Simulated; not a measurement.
Values are calculated unless marked as measured or tabulated.
Question: Neutral roentgenium, [Rn] 5f14 6d10 7s1. Level of theory: non-relativistic Kohn-Sham, PBE, spin-polarised, spherical densities, point nucleus (a radial shooting solver on a logarithmic mesh with Libxc functionals). Every spin shell is full or empty, so the densities are truly spherical. Functionals are evaluated on that one density, not self-consistently. Rank these orbital-free kinetic functionals by their error against the exact value of the orbitals, and give that value: Thomas-Fermi, TF + vW, TF + vW/9, TF + vW/5, LC94, revAPBEK, Perdew 92, Pearson, LKT, PG1, Ernzerhof.

Answer: Exact: 40074.9 hartree. From best to worst, with 100 (|E| - |E exact|)/|E exact| (equal figures are ties): LC94 +0.04, revAPBEK +0.17, Ernzerhof -0.45, Perdew 92 -0.61, TF + vW/9 -0.62, Pearson -0.74, TF + vW/5 +2.20, Thomas-Fermi -4.14, PG1 +10.94, LKT +14.08, TF + vW +27.55.

The run behind this took 0.54 s on one thread (processor not recorded).
